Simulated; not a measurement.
Gas-phase reaction R1 → P1 + P2, each structure at its B3LYP-D3(BJ)/def2-SVP stationary point, reached from a drawn start (curvature not checked).
R1, Cl3La (SMILES [Cl][La]([Cl])[Cl]) (charge 0, multiplicity 1):
```xyz
4

La    -0.001    -0.001    -0.298
Cl     2.589    -0.009     0.090
Cl    -1.285     2.246     0.098
Cl    -1.303    -2.236     0.110
```
P1, Cl2La (SMILES [Cl][La][Cl]) (charge 0, multiplicity 2):
```xyz
3

La     0.004     0.005    -0.913
Cl     2.205    -0.006     0.466
Cl    -2.209     0.001     0.447
```
P2: Cl atom, charge 0, multiplicity 2.

P less R. No zero-point or thermal terms; singlets are restricted closed shells; open shells are unrestricted; no spin–orbit coupling. The spin states of the d-block species are the ones drawn and need not be the lowest.

Cores are frozen in the correlated methods. CBS(a, b) extrapolates the correlation energy as X⁻³ and adds the Hartree–Fock energy of set b.

The values were computed with an electronic-structure code (Gaussian basis) for Hartree–Fock, density functionals and correlated methods. Each number belongs to the level named beside it. Elements past Kr take the def2 small-core potentials, without spin–orbit coupling.

### Question
What is the computed reaction energy (CCSD(T)/def2-SVP)?

### Answer
117.7 kcal/mol

### Question
What reaction energy does MP2/def2-TZVPP give?

### Answer
126.0 kcal/mol

### Question
What reaction energy does CCSD(T)/CBS(def2-TZVPP, def2-QZVPP) give?

### Answer
125.9 kcal/mol

The program is a code for electronic structure.
